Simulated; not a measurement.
Reaction (redistribution): `[F][GaH][ZnH]` + `BCCCl` → `BC[CH2][ZnH]` + `[F][GaH][Cl]`

Computed with an electronic-structure code on PBE0-D4/def2-TZVP structures; ΔE is electronic, products minus reactants. CBS: MP2 limit from def2 TZ/QZ plus the TZ coupled-cluster correction, frozen cores. DFT in def2-TZVPP. For Ga outer-core shells are correlated without core-valence functions, which leaves a few kJ/mol of doubt a bond. Scalar relativity is left out up to krypton. One conformer a species, not always the lowest.

`[F][GaH][ZnH]`:

Cartesian coordinates in Å:
```
F 0.824 -0.321 2.018
Ga -0.031 -0.768 0.527
Zn -0.112 1.082 -1.076
H -0.525 -2.263 0.617
H -0.156 2.270 -2.086
```

`BCCCl`:

Z-matrix (Å, degrees):
```
C
C 1 1.511
B 1 1.555 2 116.8
H 1 1.107 2 108.6 3 -116.2
H 1 1.095 2 110.8 3 130.0
Cl 2 1.790 1 110.4 3 -65.6
H 2 1.089 1 113.1 3 175.7
H 2 1.090 1 111.6 3 52.3
H 3 1.197 1 119.9 2 167.0
H 3 1.197 1 120.9 2 -17.2
```

`BC[CH2][ZnH]`:

Cartesian coordinates in Å:
```
B -0.831 0.490 1.262
C -0.897 -0.239 -0.095
C 0.248 -0.053 -1.092
Zn 2.035 -0.155 -0.297
H -1.808 0.675 1.930
H 0.237 0.809 1.724
H -0.891 -1.280 0.304
H -1.886 -0.163 -0.566
H 0.172 -0.769 -1.918
H 0.165 0.937 -1.557
H 3.457 -0.252 0.305
```

`[F][GaH][Cl]`:

```xyz
4

F    -1.322   -0.206    1.085
Ga    0.085    0.090    0.099
Cl   -0.014   -0.835   -1.808
H     1.251    0.950    0.624
```

CCSD(T)/CBS gives -96.8 kJ/mol.

Another level gave -89.7 kJ/mol. Which?
A. CCSD/def2-TZVPP
B. ωB97X-V/def2-TZVPP
C. SCS-MP2/def2-TZVPP
D. PBE-D4/def2-TZVPP

D. PBE-D4 -89.7, CCSD/def2-TZVPP -101.0, ωB97X-V -95.6, SCS-MP2/def2-TZVPP -105.8 kJ/mol.

Largest T1 diagnostic among the species: 0.016.

From PBE to PBE0 (25 % exact exchange), in def2-TZVPP and without D4, ΔE moves by −3.1 kJ/mol. In def2-TZVPP, CCSD(T) changes the Hartree–Fock value by −15.3 kJ/mol (the triples alone add −2.2 kJ/mol) and MP2 by −26.5 kJ/mol.

Wall times of runs on species here (4 to 11 atoms): PBE-D4/def2-TZVPP single point (4 runs), 1.5 to 2.5 s each on 2 to 4 threads; wB97X-V/def2-TZVPP single point (4 runs), 4.7 to 8 s each on 2 to 4 threads; PBE0-D4/def2-TZVP relaxation (4 runs), 11 to 39 s each on 2 to 4 threads; PBE0-D4/def2-TZVP vibrational analysis (3 runs), 40 s to 2 min each on 2 threads. They ran on AMD EPYC 7B13 or Arm Neoverse V2 (where recorded). Some hosts were shared, so the times are rough. The program was a development build.
